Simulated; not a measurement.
```yaml
crystal:
  periodic: [false, false, false]
  atoms:
    - {symbol: B, position_ang: [-0.973092, -0.066783, 1.856600]}
    - {symbol: N, position_ang: [-0.031222, -0.504254, 0.928429]}
    - {symbol: C, position_ang: [1.103063, -1.323492, 1.339630]}
    - {symbol: Si, position_ang: [-0.092404, -0.114521, -0.790475]}
    - {symbol: C, position_ang: [1.343096, 0.994622, -1.235960]}
    - {symbol: C, position_ang: [-1.713080, 0.663763, -1.265919]}
    - {symbol: H, position_ang: [-1.892892, 0.611642, 1.499566]}
    - {symbol: H, position_ang: [-0.851079, -0.375532, 3.010587]}
    - {symbol: H, position_ang: [2.052586, -0.805417, 1.171459]}
    - {symbol: H, position_ang: [1.025992, -1.556084, 2.402007]}
    - {symbol: H, position_ang: [1.133039, -2.262768, 0.778170]}
    - {symbol: H, position_ang: [0.077093, -1.413324, -1.507865]}
    - {symbol: H, position_ang: [1.269084, 1.951683, -0.712762]}
    - {symbol: H, position_ang: [2.303045, 0.540824, -0.979444]}
    - {symbol: H, position_ang: [1.350269, 1.195831, -2.310638]}
    - {symbol: H, position_ang: [-1.847599, 1.638509, -0.793032]}
    - {symbol: H, position_ang: [-2.558466, 0.031798, -0.987976]}
    - {symbol: H, position_ang: [-1.735134, 0.805002, -2.350379]}
basis:
  gaussian: {orbitals: 6-31G, nuclear_model: gaussian}
hamiltonian: {xc: {name: HF}}
correlation: {active_space: {window: {electrons: 6, orbitals: 2}}}
output: {forces: true}
```

```sh
$ dft run in.yaml --threads 4 --pin off --events-out ev --progress --plain --max-ram 11315MiB
```

Output, abridged:

```
Functional definition: HF
1163 factors; integrals over basis functions are off by at most 2.3e-4 eV
mean field evaluation 1: about -13291.7323 eV, gradient 3.4e1 eV
mean field evaluation 2: about -13291.7275 eV, gradient 3.4e1 eV
mean field evaluation 4: about -13294.8315 eV, gradient 4.1e0 eV
mean field evaluation 8: about -13294.8765 eV, gradient 6.6e-5 eV
mean field -13294.87647086 eV, -488.5776987132 hartree, gradient 1.3e-6 eV, S^2 0.000000; 0 other end points of the search recorded, 0 dependent functions left out
reference -13294.87647086 eV, -488.5776987132 hartree; 28, 28 occupied and 54, 54 virtual orbitals, 1163 factors
Error: 6 electrons in 2 orbitals form no window around the highest filled level of the reference
```

(1) What is wrong with this run?

Answers

(1) The active space doesn't fit the electrons. The run stopped with an error.

The run that failed lasted 0.4 s of wall time on 4 threads of Arm Neoverse V2. The host was shared, and the program was a development build.
